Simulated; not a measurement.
The numbers below are computed, except where a source is named.
All-electron atom: Ce3+ in [Xe] 4f1.

Level of theory: Dirac Kohn-Sham, PBE, spin-unpolarised, spherical densities, point nucleus; open shells are shared between the two j in proportion to 2j + 1 (a radial shooting solver on a logarithmic mesh with Libxc functionals).

Energy parts (hartree):
total: -8863.8487
kinetic: 9510.6060
electron-nucleus: -21543.4551
Hartree: 3378.4369
exchange-correlation: -209.4365

Orbitals (lengths in bohr, moments of r in powers of bohr; <r^-3> diverges for s and p1/2):
orbital      occ.  eigenvalue (hartree)  <r^-3>
1s1/2           2             -1479.516       -
2s1/2           2             -237.5228       -
2p1/2           2             -224.2917       -
2p3/2           4             -207.8793    7087
3s1/2           2             -51.82715       -
3p1/2           2             -46.22742       -
3p3/2           4             -43.00187    1430
3d3/2           4             -33.21783   234.5
3d5/2           6             -32.52521   213.2
4s1/2           2             -11.17580       -
4p1/2           2              -9.09616       -
4p3/2           4              -8.40332   308.3
4d3/2           4              -4.99039   41.95
4d5/2           6              -4.86897   37.80
4f5/2    0.428571              -1.05923   4.437
4f7/2    0.571429              -1.04664   4.320
5s1/2           2              -2.33738       -
5p1/2           2              -1.76047       -
5p3/2           4              -1.65450   46.99
5d3/2           0              -0.87593   4.070
5d5/2           0              -0.86428   3.666
6s1/2           0              -0.75952       -

The highest occupied level is 4f7/2 at -28.480 eV. For comparison, the ionisation energy in NIST's Atomic Spectra Database is 36.91 eV (semi-empirical). In exact Kohn-Sham theory the highest level is minus the ionisation energy, but local and semilocal functionals leave it too shallow, through self-interaction and a potential that decays too fast; potentials with the right tail come closer. The density falls to 0.001 e/bohr^3 at r = 3.47 bohr.

Beside tabulated values, note that spin-unpolarised runs miss the spin-polarisation part of the exchange energy of open shells.

Timing: the run behind this took 0.19 s of wall time on one thread (processor not recorded).
